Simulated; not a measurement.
System: C$_{4}$H$_{5}$NOS (charge 0, singlet). SMILES: n1c(csc1)OC

Atoms: C1, O2, C3, C4, S5, C6, N7, H8, H9, H10, H11, H12. Bonds: C1-O2, C1-H8, C1-H9, C1-H10, O2-C3, C3-C4, C3-N7, C4-S5, C4-H11, S5-C6, C6-N7, C6-H12.

Optimised bond lengths (Å) and angles (degrees) at several levels: SVWN5/def2-TZVP with the program; B3LYP-D3(BJ)/def2-TZVP with the program; PBE0/def2-TZVP with the program.

| coordinate | SVWN5/def2-TZVP | B3LYP-D3(BJ)/def2-TZVP | PBE0/def2-TZVP |
|---|---|---|---|
| C1-O2 | 1.411 | (withheld) | 1.418 |
| C1-H8 | 1.103 | (withheld) | 1.092 |
| C1-H9 | 1.098 | (withheld) | 1.089 |
| O2-C3 | 1.332 | (withheld) | 1.338 |
| C3-C4 | 1.374 | (withheld) | 1.370 |
| C3-N7 | 1.350 | (withheld) | 1.357 |
| C4-S5 | 1.695 | (withheld) | 1.703 |
| C4-H11 | 1.087 | (withheld) | 1.077 |
| O2-C1-H8 | 111.2 | (withheld) | 111.2 |
| O2-C1-H9 | 106.0 | (withheld) | 105.6 |

### Question
Complete the blanks.

### Answer

- C1-O2, B3LYP-D3(BJ)/def2-TZVP: 1.429
- C1-H8, B3LYP-D3(BJ)/def2-TZVP: 1.091
- C1-H9, B3LYP-D3(BJ)/def2-TZVP: 1.087
- O2-C3, B3LYP-D3(BJ)/def2-TZVP: 1.344
- C3-C4, B3LYP-D3(BJ)/def2-TZVP: 1.371
- C3-N7, B3LYP-D3(BJ)/def2-TZVP: 1.365
- C4-S5, B3LYP-D3(BJ)/def2-TZVP: 1.716
- C4-H11, B3LYP-D3(BJ)/def2-TZVP: 1.075
- O2-C1-H8, B3LYP-D3(BJ)/def2-TZVP: 111.0
- O2-C1-H9, B3LYP-D3(BJ)/def2-TZVP: 105.4
